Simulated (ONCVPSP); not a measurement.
Scattering properties, ONCV potential for einsteinium

ONCVPSP 4.0.1 input, shortened (lines: element, Z, core and valence counts, functional; n l f; lmax; l rc ep ncon nbas qcut; lloc lpopt rc5 dvloc0; l nproj debl; icmod fcfact rcfact), LDA (Perdew-Wang 92), scalar-relativistic:

```
  Es 99.00   13    5  -001012      upf
    1    0    2.00
    2    0    2.00
    2    1    6.00
    3    0    2.00
    3    1    6.00
    3    2   10.00
    4    0    2.00
    4    1    6.00
    4    2   10.00
    4    3   14.00
    5    0    2.00
    5    1    6.00
    5    2   10.00
    5    3   10.00
    6    0    2.00
    6    1    6.00
    6    2    1.00
    7    0    2.00
    3
    0    2.45    0.00    5    9    4.60
    1    2.55    0.00    4    7    5.70
    2    2.40    0.00    3    8    3.40
    3    1.15    0.00    4    9   14.00
    4    4    0.90    0.00
    0    2    1.90
    1    3    1.60
    2    2    1.60
    3    2    1.80
    2    0.30    0.60
```

The phase is arctan(r·R′/R) of the radial function R(r), unwrapped; energies in Ha, scanned from -4 to 5 Ha. A pole is an energy at which the radial function vanishes at the test radius. The pseudo phase is shifted by a multiple of π to meet the all-electron one at the reference energy, and phase errors are pseudo minus all-electron; the curves can meet again beyond the range given. Levels narrower than the energy grid can be missing from the lists of poles.

```csv
channel,radius (bohr),reference energy (Ha),"poles, all-electron","poles, pseudo",unbroken range about the reference energy with phases within 0.05 rad,phase error 1 Ha above the reference energy (rad)
s,2.49,-0.18,"-2.24, 2.12","-2.24, 2.07",below 3.3,-0.001
p,2.59,-1.02,"-0.84, 3.04","-0.84, 3.04",the whole range,-0.000
d,2.44,-0.07,0.90,"0.90, 4.15",below 4.0,-0.000
f,1.17,-0.34,2.29,2.30,the whole range,+0.001
```

Note: ghosts flagged at negative energy: s at -176.4 eV; GHOST(+) flagged for p at 38.5 eV, d at 115.4 eV. A true bound ghost makes a file unfit for plane-wave use.

Phases in the s channel:

```csv
E (Ha),all-electron,pseudo
-3.98,1.378,1.378
-3.74,1.367,1.367
-3.50,1.353,1.353
-3.26,1.336,1.336
-3.02,1.311,1.311
-2.78,1.266,1.266
-2.54,1.129,1.129
-2.30,-1.368,-1.368
-2.06,-1.726,-1.727
-1.82,-1.801,-1.801
-1.58,-1.854,-1.854
-1.34,-1.910,-1.910
-1.10,-1.981,-1.981
-0.86,-2.084,-2.084
-0.62,-2.255,-2.255
-0.38,-2.576,-2.576
-0.14,-3.163,-3.163
0.10,-3.798,-3.798
0.34,-4.168,-4.168
0.58,-4.361,-4.362
0.82,-4.473,-4.474
1.06,-4.547,-4.548
1.30,-4.599,-4.601
1.54,-4.640,-4.642
1.78,-4.673,-4.676
2.02,-4.701,-4.706
2.26,-4.727,-4.734
2.50,-4.752,-4.762
2.74,-4.777,-4.793
2.98,-4.805,-4.829
3.22,-4.836,-4.878
3.46,-4.875,-4.952
3.70,-4.927,-5.098
3.94,-5.005,-5.520
4.18,-5.141,-6.800
4.42,-5.430,-7.434
4.66,-6.144,-7.623
4.90,-6.996,-7.710
```

Time and hardware: the ONCVPSP run behind this took 6.1 s (wall time) on one thread (processor not recorded).
